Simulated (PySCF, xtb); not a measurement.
CH₉NO₂Si₂, SMILES N(C[SiH](O)O)[SiH3].

GFN2-xTB (xtb) at its own geometry gives an orbital gap of 4.93 eV and a dipole moment of 1.03 D.

The structure is a stationary point at B3LYP-D3(BJ)/def2-SVP. The structure was generated by enumeration, and PubChem lists no compound with its InChIKey, so it may never have been made. One conformer was computed; it need not be the lowest.

Task: What does HF/def2-TZVP run with PySCF give? (An estimate is asked for; the answer gives what the named calculation found.)

Result: gap 13.29 eV (levels -10.34 and 2.95 eV), dipole 1.14 D.
